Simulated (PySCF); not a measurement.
Checking a proposed structure

A compound C₅H₁₁NSi₂ gives the data below (simulated from a calculation) and was assigned the structure `C=C[SiH2]N([SiH3])C1=CC1`.

13C{1H} NMR (computed): δ 161.1 (CH), 160.2 (CH), 154.3 (CH), 129.6 (CH), 23.7 (CH3).

1H NMR (600 MHz, computed): δ 7.64 (m, 1H), 7.40 (m, 1H), 6.96 (m, 1H), 5.82 (m, 1H), 5.47 (m, 1H), 5.38 (m, 1H), 5.32 (m, 1H), 1.86 (d, 3H), -0.42 (br s, 1H).

Level of theory: GFN2-xTB structure, σ from GIAO-PBE0/pcSseg-1, in PySCF (isolated molecule, relativity neglected, rapidly exchanging positions averaged, a single conformation).

δ = σ(ref) − σ, references computed at the same level: TMS for 1H, 13C.

Q: Compare with the shifts computed for the proposed structure, pairing carbons in order of shift.

A: Numbering as in the mapped SMILES `[CH2:1]=[CH:2][SiH2:3][N:4]([SiH3:5])[C:6]1=[CH:7][CH2:8]1` (H(Xn): hydrogen on atom n).

```tsv
atom	computed for proposal	given list	difference
C1	144.3	161.1	-16.8
C2	142.4	160.2	-17.8
C6	133.0	154.3	-21.3
C7	74.1	129.6	-55.5
C8	13.2	23.7	-10.5
```

The rms difference is 29.1 ppm and the largest -55.5 ppm at C7 (β carbon of an enol-ether or enamine type C=C). The carbon types in order of shift don't match either: CH2, CH, C, CH, CH2 for the proposal against CH, CH, CH, CH, CH3 in the data. The proposal doesn't fit.

Q: Which isomer fits?

A: `C(=C/C)/[Si@@H]1C=C[SiH2]N1`.

- Carbon types of the structure: 4 × CH, 1 × CH3, leaving 4 H on heteroatoms.
- δC 161.1, 160.2, 154.3, 129.6: alkene CH; as expected for a trigonal carbon in a double bond.
- δC 23.7: allylic methyl carbon; saturated and bonded to C and H only.
- δH 7.64, 7.40, 6.96, 5.82: hydrogen on an alkene CH; a vinylic proton, deshielded by the sp2 carbon and the C=C anisotropy.
- δH 1.86: hydrogen on an allylic methyl carbon; allylic position.

The data come from this structure; uniqueness wasn't tested.

OH/NH shifts are gas-phase values; hydrogen bonding in solution moves them, usually downfield. Shifts are as computed. Against solution values, carbons near 30 ppm lie about +3 ppm off and those near 130 ppm about +5 ppm. Of 1211 compounds with measured shifts, 218 miss one by over three times the rms of a fit or turn the order of signals round; such compounds aren't used in these exercises. No couplings were computed; multiplicities are counted from neighbouring protons, with m where these are inequivalent, close in shift, in a saturated or five-membered ring or joined by F or P, and br s for small geminal =CH2 splittings.

Cost: of two timed runs behind this (PBE0/pcSseg-1 NMR shielding; inputs of 19 atoms), the shorter took 39 s of wall time and the longer 65 s, on one thread of Arm Neoverse V1. The hosts were shared with other jobs.
